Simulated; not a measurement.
Sm2+, 60 electrons, occupied as [Xe] 4f5 6p1 (not the ground configuration). Calculated with a radial shooting solver on a logarithmic mesh with Libxc functionals: scalar-relativistic Kohn-Sham, exchange-only r2SCAN, spin-polarised, spherical densities, finite nucleus; open shells are filled with parallel spins first (spin-orbit coupling, left out, can overturn this in heavy ions); meta-GGA in the generalised Kohn-Sham scheme; Fermi nuclear charge, rms radius 5.0819 fm.

Local quantities along the radius. ELF = 1/(1 + alpha^2) is the electron localisation function; alpha = (tau - tau_W)/tau_unif compares the Pauli kinetic energy density with that of the uniform gas (summed over spins); s = |grad rho|/(2 (3 pi^2)^(1/3) rho^(4/3)) is the reduced gradient; 4 pi r^2 rho is in e/bohr; r v_xc is r times the local exchange-correlation potential of spin up (hartree bohr, multiplicative part alone). tau is taken from the large components.

r (bohr)	ELF	alpha	s	4 pi r^2 rho	r v_xc
0.002377	0.999	0.02839	0.5948	14.29	-0.1979
0.003221	0.999	0.03283	0.5600	22.12	-0.2426
0.004365	0.998	0.04044	0.5446	32.99	-0.2977
0.005964	0.997	0.05449	0.5481	47.19	-0.3649
0.008082	0.994	0.08090	0.5711	62.47	-0.4399
0.01104	0.981	0.1389	0.6164	75.98	-0.5250
0.01496	0.930	0.2736	0.6779	82.28	-0.6149
0.02044	0.724	0.6178	0.7244	79.35	-0.6488
0.02771	0.399	1.228	0.6418	73.13	-0.5749
0.03785	0.351	1.359	0.3860	77.04	-0.7028
0.0513	0.601	0.8156	0.2809	95.75	-0.9243
0.06952	0.746	0.5833	0.3772	109.1	-1.067
0.09498	0.566	0.8764	0.4976	95.63	-1.056
0.1287	0.335	1.409	0.3463	80.95	-0.9695
0.1759	0.610	0.7995	0.2269	93.12	-1.383
0.2383	0.741	0.5920	0.4458	85.31	-1.451
0.3256	0.304	1.514	0.6177	45.94	-1.077
0.4413	0.416	1.185	0.1637	40.23	-1.386
0.6029	0.739	0.5943	0.3630	43.27	-1.688
0.817	0.485	1.031	0.6383	24.27	-1.385
1.107	0.332	1.418	0.5333	12.52	-1.265
1.513	0.668	0.7049	0.6228	8.257	-1.288
2.05	0.561	0.8840	1.212	3.363	-0.7292
2.801	0.051	4.322	1.881	0.7528	-0.5647
3.796	0.246	1.751	0.9945	0.3779	-0.7403
5.186	0.402	1.220	2.140	0.1973	-0.5884
7.028	0.093	3.122	6.137	0.03346	-0.01664
9.601	0.002	23.32	25.75	0.001195	-0.07046

On this mesh the ELF has minima near r = 0.032, 0.13, 0.38, 0.95, 2.8 bohr, which separate the shells, and maxima near 0.070 (0.75), 0.24 (0.74), 0.60 (0.74), 1.8 (0.69), 4.4 (0.43).

Cost: the calculation behind this took 0.2 s (wall time) on one thread of AMD EPYC 7R43. The host was shared with other jobs.
